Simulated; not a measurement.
Reactions of C₂H₆OS, SMILES `COCS`.

Computed with an electronic-structure code on PBE0-D4/def2-TZVP structures; ΔE is electronic, products minus reactants. CCSD(T)/CBS adds triple-zeta CCSD(T) − MP2 to the extrapolated MP2 energy (def2 sets, frozen cores). Small cases extrapolate CCSD(T) itself. DFT in def2-TZVPP. B3LYP here is the variant with VWN-RPA as its local correlation; programs differ in this. Open shells (•) are unrestricted, without spin–orbit coupling. Spin–orbit coupling would lower the free atoms: a little for C, O, S. For Se outer-core shells are correlated without core-valence functions, so the limit isn't a true one: a few kJ/mol of doubt a bond, and 10 to 20 or more in all where bonds break to atoms. Scalar relativity is left out up to krypton. Each species was taken in one conformer, which may not be the lowest.

| reaction | ωB97X-V (kJ/mol) | CCSD/CBS(def2) (kJ/mol) | ωB97M-V (kJ/mol) | B3LYP-D4 (kJ/mol) | CCSD(T)/CBS(def2) (kJ/mol) |
| --- | --- | --- | --- | --- | --- |
| `COCS` → `CS(C)=O` | 20 | 18 | 19 | 17 | 12 |
| `COCS` → 2 C• + 6 H• + O• + S• | 3604 | 3528 | 3609 | 3591 | 3591 |
| `COCS` → `[CH2]` (triplet) + `OCS` | 422 | 394 | 411 | 406 | 406 |
| `COCS` + H₂Se → `COC[SeH]` + H₂S | 1 | -2 | 0 | -2 | -3 |
| `COCS` + NH₃ → `COCN` + H₂S | 4 | 6 | 6 | 7 | 9 |
| `COCS` → `CC(O)S` | -39 | -45 | -42 | -34 | -45 |
| `COCS` + `CCCC(=O)O` → `CC(C)CC(=O)O` + `OCS` | -30 | -37 | -33 | -25 | -36 |
| `COCS` → `[CH2]OC`• + `[SH]`• | 318 | 309 | 321 | 299 | 322 |
| `COCS` + `[NH2][Al]([Cl])[Cl]` → `C[NH][Al]([Cl])[Cl]` + `OCS` | 16 | 13 | 15 | 17 | 14 |
| `COCS` + H₂O → `OCS` + CH₃OH | 27 | 29 | 28 | 30 | 32 |

Largest T1 diagnostic: 0.016, for `[CH2]OC`•.

Extrapolated directly: `COCS` → 2 C• + 6 H• + O• + S•; `COCS` + NH₃ → `COCN` + H₂S.

Wall-clock times of runs on species here (2 to 17 atoms): PBE0-D4/def2-TZVPP single point (18 runs), 0.2 to 7 s each on 2 to 4 threads, plus one NVIDIA H100 GPU for 2 of the runs; PBE0-D4/def2-TZVP vibrational analysis (13 runs), 0.8 s to 1.8 min each on 2 to 4 threads. They ran on various AMD EPYC, Arm Neoverse and Intel Xeon processors (where recorded). Some hosts and some GPUs were shared, and the program was a development build.
